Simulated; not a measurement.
Reactions of FH$_{3}$OSi, SMILES `O[SiH2]F`.

Program: an electronic-structure code. Geometries: PBE0-D4/def2-TZVP. ΔE: electronic, gas phase. CCSD(T)/CBS is the MP2 limit (def2-TZVPP, def2-QZVPP) plus CCSD(T) − MP2 in def2-TZVPP, frozen cores. This one scheme is used for every species. Double bonds are as drawn, so ΔE can hold a change between cis and trans. DFT in def2-TZVPP. Each species was taken in one conformer, which may not be the lowest.

| reaction | B2PLYP (kJ/mol) | PBE0-D4 (kJ/mol) | CCSD(T)/CBS(def2) (kJ/mol) |
| --- | --- | --- | --- |
| `O[SiH2]F` + `BOCN` → `BO[SiH](O)F` + CH₃NH₂ | -155 | -149 | -159 |
| `O[SiH2]F` + `[SiH3]/C=C\CCl` → `O[SiH2]/C=C/[SiH3]` + `FCCl` | 203 | 193 | 208 |
| `O[SiH2]F` + `N[SiH](O)F` → `O[SiH](F)N[SiH2]F` + H₂O | 43 | 34 | 34 |
| `O[SiH2]F` + `O[Si](O)(O)O` → `O[SiH2]O[Si](O)(O)O` + H–F | 28 | 20 | 19 |
| `O[SiH2]F` + `NC(S)N[SiH3]` → `O[SiH](F)N[SiH3]` + `NCS` | -123 | -117 | -124 |
| `O[SiH2]F` + `CN([SiH2]O)[SiH](F)F` → `CN([SiH2]O)[SiH](O)F` + `F[SiH2]F` | 7 | 5 | 5 |
| `O[SiH2]F` + `[SiH3][SiH2]S` → `O[SiH2]S[SiH2][SiH3]` + H–F | 91 | 67 | 77 |
| `O[SiH2]F` + `F[SiH](F)S` → `F[SiH2]S[SiH](F)F` + H₂O | 51 | 33 | 40 |
| `O[SiH2]F` + `CNC` → `CN(C)[SiH2]O` + H–F | 95 | 82 | 85 |
| `O[SiH2]F` + `CBO` → `CBO[SiH2]F` + H₂O | 11 | 10 | 5 |

Largest T1 diagnostic: 0.013, for `BOCN`.

Wall-clock times of runs on species here (2 to 15 atoms): PBE0-D4/def2-TZVPP single point (27 runs), 0.15 to 7.5 s each on 2 to 4 threads, plus one NVIDIA H100 GPU for 4 of the runs; PBE0-D4/def2-TZVP vibrational analysis (20 runs), 0.8 s to 4.2 min each on 2 to 4 threads. They ran on various AMD EPYC and Arm Neoverse processors (where recorded). Some hosts and some GPUs were shared with other jobs. The program was a development build.
